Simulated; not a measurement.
The numbers below are computed, except where a source is named.
Charge is removed step by step from the 7s1/2 level of neutral radium, starting from [Rn] 7s2. Level of theory: Dirac Kohn-Sham, PBE, spin-unpolarised, spherical densities, point nucleus (a radial shooting solver on a logarithmic mesh with Libxc functionals).

removed (e),E - E(0) (eV),eigenvalue (eV),E minus straight line (eV)
0,0.000,-3.281,0.000
0.25,0.951,-4.331,-0.410
0.5,2.169,-5.419,-0.552
0.75,3.663,-6.542,-0.419
1,5.442,-7.697,0.000

Removing the whole electron costs 5.442 eV by Delta-SCF, against 3.281 eV from minus the eigenvalue at the starting occupation. Slater's transition state (half an electron removed) gives 5.419 eV. Integrating minus the eigenvalue over the occupation (Janak's theorem) gives 5.442 eV. The mean slope of the eigenvalue, de/dn, is 4.42 eV per electron. Ionisation energy of Ra in the NIST Atomic Spectra Database: 5.278 eV (measured).

Beside tabulated values, note that spin-unpolarised runs miss the spin-polarisation part of the exchange energy of open shells.

Cost: 5 timed runs behind this needed 0.26 to 0.27 s of wall time each (median 0.27 s), on one thread (processor not recorded).
